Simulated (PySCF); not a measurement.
Isomers of C3H14OSi3. Computed with PBE0-D3(BJ)/def2-SVP geometry optimisation, gas phase (PySCF 2.14.0). One conformer each; no zero-point energy, no entropy. No frequencies were run at this level. Point groups hold within 0.08 Å.

Question: Order them by energy at this level, lowest first, and give relative energies in kcal/mol.
A. `[CH3:1][CH2:2][C@H:3]([SiH3:4])[SiH2:5][O:6][SiH3:7]` with C1–C2–C3–Si4 65°, C2–C3–Si5–O6 -167°, C3–Si5–O6–Si7 35°
B. `[CH3:1][CH:2]([CH3:3])[SiH2:4][SiH2:5][O:6][SiH3:7]` with C1–C2–Si4–Si5 56°, C2–Si4–Si5–O6 173°, Si4–Si5–O6–Si7 -178°
C. `[CH3:1][CH2:2][CH2:3][SiH2:4][O:5][SiH2:6][SiH3:7]` with C1–C2–C3–Si4 62°, C2–C3–Si4–O5 168°, C3–Si4–O5–Si6 0°, Si4–O5–Si6–Si7 -51°
D. `[CH3:1][CH2:2][Si@@H:3]([CH3:4])[O:5][SiH2:6][SiH3:7]` with C1–C2–Si3–C4 62°, C2–Si3–O5–Si6 -108°, Si3–O5–Si6–Si7 -166°

Answer: D (0.0), C (10.7), A (11.9), B (13.6).

Neighbours under 2.5 kcal/mol apart (CCC[SiH2]O[SiH2][SiH3] and CC[C@H]([SiH3])[SiH2]O[SiH3]; CC[C@H]([SiH3])[SiH2]O[SiH3] and CC(C)[SiH2][SiH2]O[SiH3]) can change places with a better method, another conformer or zero-point energy.

```tsv
SMILES	E (Eh)	E rel (kcal/mol)	dipole (D)	point group	A, B, C (MHz)
CC[Si@@H](C)O[SiH2][SiH3]	-1065.53353	0.0	1.37	C1	3069, 550.9, 503.4
CCC[SiH2]O[SiH2][SiH3]	-1065.51652	10.7	1.21	C1	2393, 619.9, 524.8
CC[C@H]([SiH3])[SiH2]O[SiH3]	-1065.51451	11.9	1.14	C1	2370, 737.5, 617.5
CC(C)[SiH2][SiH2]O[SiH3]	-1065.51186	13.6	1.11	C1	4583, 473.3, 444.5
```

How do the relative energies change in single points at KT3/pcSseg-1 (no added dispersion term) on the same geometries?

| SMILES | PBE0-D3(BJ)/def2-SVP (kcal/mol) | KT3/pcSseg-1 (kcal/mol) | shift |
| --- | --- | --- | --- |
| CC[Si@@H](C)O[SiH2][SiH3] | 0.0 | 0.0 | 0.0 |
| CCC[SiH2]O[SiH2][SiH3] | 10.7 | 12.0 | +1.3 |
| CC[C@H]([SiH3])[SiH2]O[SiH3] | 11.9 | 15.4 | +3.5 |
| CC(C)[SiH2][SiH2]O[SiH3] | 13.6 | 14.3 | +0.7 |

Each column counts from its own lowest isomer. The lowest isomer stays, but the order above it changes; the largest shift is 3.5 kcal/mol.

Wall times with 21 atoms in the input: KT3/pcSseg-1 NMR shielding (4 runs), 48 s to 2.5 min each; PBE0-D3(BJ)/def2-SVP geometry optimisation (4 runs), 86 s to 12 min each. They ran on one thread of various Arm Neoverse and Intel Xeon processors. The times give a sense of scale, and aren't a controlled comparison. The hosts were shared, so the times are rough.
